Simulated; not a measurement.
Reactions of CH5FGeSe (`C[Se][GeH2][F]`).

Computed with an electronic-structure code on PBE0-D4/def2-TZVP structures; ΔE is electronic, products minus reactants. CCSD(T)/CBS adds triple-zeta CCSD(T) − MP2 to the extrapolated MP2 energy (def2 sets, frozen cores). This one scheme is used for every species. Functionals use def2-TZVPP. def2 core potentials past Kr. For Ga, Ge, In, Se outer-core shells are correlated without core-valence functions, which leaves a few kJ/mol of doubt a bond. Scalar relativity is left out up to krypton. One conformer a species, not always the lowest.

| reaction | ωB97X-V (eV) |
| --- | --- |
| `C[Se][GeH2][F]` + `FB[O][GeH3]` → `[F][GeH2][O][GeH3]` + `C[Se]BF` | 0.94 |
| `C[Se][GeH2][F]` + `N[Si](N)(O)O` → `C[Se][GeH2][OH]` + `N[Si](N)(O)F` | -0.18 |
| `C[Se][GeH2][F]` + `[SiH3]Cl` → `C[Se][SiH2]Cl` + `[F][GeH3]` | -0.01 |
| `C[Se][GeH2][F]` + `[F][GaH2]` → `C[Se][GaH][F]` + `[F][GeH3]` | -0.42 |
| `C[Se][GeH2][F]` + `N[CH2][GeH2][OH]` → `C[Se]CN` + `[OH][GeH2][GeH2][F]` | 0.56 |
| `C[Se][GeH2][F]` + `[InH3]` → `[F][GeH2][InH2]` + `C[SeH]` | 0.20 |

Question: Give the CCSD(T)/CBS values in the same order. (Estimate.)

Answer: The calculation gave: 0.93, -0.22, -0.02, -0.46, 0.60, 0.17 eV.

Largest T1 diagnostic: 0.014, for `[F][GaH2]`.

Wall-clock times of runs on species here (4 to 11 atoms): PBE0-D4/def2-TZVPP single point (18 runs), 1.1 to 6 s each; CCSD(T)/def2-TZVPP single point (18 runs), 2.6 s to 4 min each. They ran on 2 to 4 threads of various AMD EPYC, Arm Neoverse and Intel Xeon processors (where recorded). Some hosts were shared with other jobs. The program was a development build.
